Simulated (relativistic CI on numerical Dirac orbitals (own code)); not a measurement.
## What each ingredient does to the levels of Cf69+

Base calculation: Dirac-Coulomb-Breit CI, separate exchange-only KLI orbitals for each configuration, a model potential for QED, unscaled Slater integrals.

CI space (outside the closed core [Ar]): 3d¹⁰4s, 3d¹⁰4p, 3d¹⁰4d, 3d¹⁰4f, 3d¹⁰5s, 3d¹⁰5p, 3d¹⁰5d, 3d¹⁰5f, 3d¹⁰5g, 3d⁹4s², 3d¹⁰6s, 3d¹⁰6p, 3d¹⁰6d, 3d⁹4s4p, 3d¹⁰6f, 3d¹⁰7s, 3d⁹4s4d, 3d¹⁰8s, 3d⁹4s4f, 3d⁹4s5s, 3d⁹4s5p, 3d⁹4s5d, 3d⁹4s5f. Double excitations out of closed p, d and f shells are left out; levels of such configurations are missing from the list, as are those of other unlisted configurations, and high levels can miss mixing partners.

Variants: (1) P86 correlation estimate; (2) QED terms removed. Shifts of the energy above 3d¹⁰4s ²S1/2, in eV, for the lowest level and the first level of each name with at least 55 % of one term (blank where a level changes its place among those of its configuration and J or its character, or is not in the variant):

```csv
Level,Base,Δ(1),Δ(2)
3d¹⁰4s ²S1/2,0.00,0.00,0.00
3d¹⁰4p ²P°1/2,164.88,+0.08,+3.98
3d¹⁰4p ²P°3/2,621.20,+0.08,+3.89
3d¹⁰4d ²D3/2,854.92,+0.21,+4.94
3d¹⁰4d ²D5/2,945.87,+0.21,+4.75
3d¹⁰4f ²F°5/2,1188.10,+0.75,+4.97
3d¹⁰4f ²F°7/2,1216.06,+0.75,+4.87
3d¹⁰5s ²S1/2,2195.62,-0.14,+2.53
3d¹⁰5p ²P°1/2,2276.63,-0.09,+4.41
3d¹⁰5p ²P°3/2,2494.33,-0.09,+4.36
3d¹⁰5d ²D3/2,2607.42,-0.04,+4.87
3d¹⁰5d ²D5/2,2652.22,-0.04,+4.77
3d¹⁰5f ²F°5/2,2761.01,+0.73,+4.88
3d¹⁰5f ²F°7/2,2776.53,+0.73,+4.84
3d¹⁰5g ²G7/2,2836.58,+0.73,+4.83
3d¹⁰5g ²G9/2,2843.59,+0.73,+4.81
3d⁹4s² ²D5/2,3067.34,+1.57,-4.99
3d¹⁰6s ²S1/2,3300.04,+0.09,+3.56
3d⁹4s² ²D3/2,3320.92,+1.57,-5.54
3d¹⁰6p ²P°1/2,3345.33,+0.08,+4.59
3d⁹4s4p ⁴F°3/2,3463.61,+1.64,-1.53
3d¹⁰6p ²P°3/2,3466.05,+0.09,+4.55
```

At this charge energies of transitions that change n are usually good to better than 1 %, and those within a shell (Δn = 0) to a few per cent.

Ionisation energy from the two ground configurations alone: base 5525.02 eV; QED terms removed 5529.89 eV. The NIST ASD value (theoretical) is 5520 eV.

LS names give the leading component of a level, which can be under half, so a name can repeat, a term be missing and a line seem to break the LS rules.

Time and hardware: 3 timed runs behind this took 0.7 to 1.3 s of wall time each, on one thread of Arm Neoverse V2. The hosts were shared, so the times are rough.
